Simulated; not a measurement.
The numbers below are computed, except where a source is named.
Re I, 75 electrons, occupied as [Kr] 4d10 4f14 5s2 5p5 5d5 6s2 5f1 (not the ground configuration). Code: a radial shooting solver on a logarithmic mesh with Libxc functionals. Model: Dirac Kohn-Sham, PBE, spin-unpolarised, spherical densities, point nucleus; open shells are shared between the two j in proportion to 2j + 1.

Unscreened Slater integrals over Kohn-Sham orbitals (cm^-1). Large and small components are both included. Empty in this configuration: 6p1/2.

\begin{tabular}{lr}
integral & value \\ \hline
F0(5f7/2,5f7/2) & 11585 \\
F2(5f7/2,5f7/2) & 6735.8 \\
F4(5f7/2,5f7/2) & 4594.2 \\
F6(5f7/2,5f7/2) & 3438.1 \\
F0(5f7/2,5f5/2) & 11585 \\
F2(5f7/2,5f5/2) & 6735.7 \\
F4(5f7/2,5f5/2) & 4594.2 \\
G2(5f7/2,5f5/2) & 6735.7 \\
G4(5f7/2,5f5/2) & 4594.1 \\
G6(5f7/2,5f5/2) & 3438.0 \\
F0(5f7/2,6s1/2) & 14195 \\
G3(5f7/2,6s1/2) & 49.575 \\
F0(5f7/2,5d5/2) & 14199 \\
F2(5f7/2,5d5/2) & 338.61 \\
F4(5f7/2,5d5/2) & 35.397 \\
G1(5f7/2,5d5/2) & 20.528 \\
G3(5f7/2,5d5/2) & 11.605 \\
G5(5f7/2,5d5/2) & 7.9069 \\
F0(5f7/2,6p1/2) & 14187 \\
G4(5f7/2,6p1/2) & 99.797 \\
F0(5f5/2,5f5/2) & 11585 \\
F2(5f5/2,5f5/2) & 6735.7 \\
F4(5f5/2,5f5/2) & 4594.1 \\
F0(5f5/2,6s1/2) & 14196 \\
G3(5f5/2,6s1/2) & 49.740 \\
F0(5f5/2,5d5/2) & 14200 \\
F2(5f5/2,5d5/2) & 338.80 \\
F4(5f5/2,5d5/2) & 35.490 \\
G1(5f5/2,5d5/2) & 20.737 \\
G3(5f5/2,5d5/2) & 11.708 \\
G5(5f5/2,5d5/2) & 7.9734 \\
F0(5f5/2,6p1/2) & 14188 \\
G2(5f5/2,6p1/2) & 156.19 \\
F0(6s1/2,6s1/2) & 71861 \\
F0(6s1/2,5d5/2) & 83499 \\
G2(6s1/2,5d5/2) & 22839 \\
F0(6s1/2,6p1/2) & 63578 \\
G1(6s1/2,6p1/2) & 41037 \\
F0(5d5/2,5d5/2) & 112690 \\
F2(5d5/2,5d5/2) & 57886 \\
F4(5d5/2,5d5/2) & 38031 \\
F0(5d5/2,6p1/2) & 70392 \\
G3(5d5/2,6p1/2) & 11287 \\
F0(6p1/2,6p1/2) & 57919 \\
\end{tabular}

Run time: the run behind this took 0.35 s on one thread (processor not recorded).
